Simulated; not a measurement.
Consider the ligand exchange at the Si–C bond: `[SiH3][C]1=[CH][GeH2]1` + `CO[SiH](O)Br` → `CO[SiH](Br)O[SiH3]` + `[CH]1=[CH][GeH2]1`.

Isolated molecules relaxed with PBE0-D4/def2-TZVP; ΔE leaves out vibrations. CCSD(T)/CBS adds triple-zeta CCSD(T) − MP2 to the extrapolated MP2 energy (def2 sets, frozen cores). Functionals use def2-TZVPP. For Br, Ge outer-core shells are correlated without core-valence functions, which leaves a few kJ/mol of doubt a bond. Scalar relativity is left out up to krypton. One conformer a species, not always the lowest.

| species | B2PLYP energy (Eh) |
| --- | --- |
| `[SiH3][C]1=[CH][GeH2]1` | -2445.69835 |
| `CO[SiH](O)Br` | -3054.81203 |
| `CO[SiH](Br)O[SiH3]` | -3345.43189 |
| `[CH]1=[CH][GeH2]1` | -2155.10910 |

Q: Work out ΔE.

A: ΔE = (-3345.43189) + (-2155.10910) − (-2445.69835) − (-3054.81203) = -0.03061 Eh = -80.4 kJ/mol. CCSD(T)/CBS gives -79.3 kJ/mol.

Largest T1 diagnostic among the species: 0.013.

From PBE to PBE0 (25 % exact exchange), in def2-TZVPP and without D4, ΔE moves by −6.8 kJ/mol. In def2-TZVPP, CCSD(T) changes the Hartree–Fock value by +19.6 kJ/mol (the triples alone add +3.7 kJ/mol) and MP2 changes it by +21.5 kJ/mol.

Wall times of runs on species here (7 to 13 atoms): PBE0-D4/def2-TZVPP single point (4 runs), 2.2 to 7 s each on 2 to 4 threads, plus one NVIDIA H100 GPU for one of the runs; PBE0-D4/def2-TZVP vibrational analysis, 72 s on 2 threads. They ran on various AMD EPYC, Arm Neoverse and Intel Xeon processors. The hosts and some GPUs were shared with other jobs. The program was a development build.
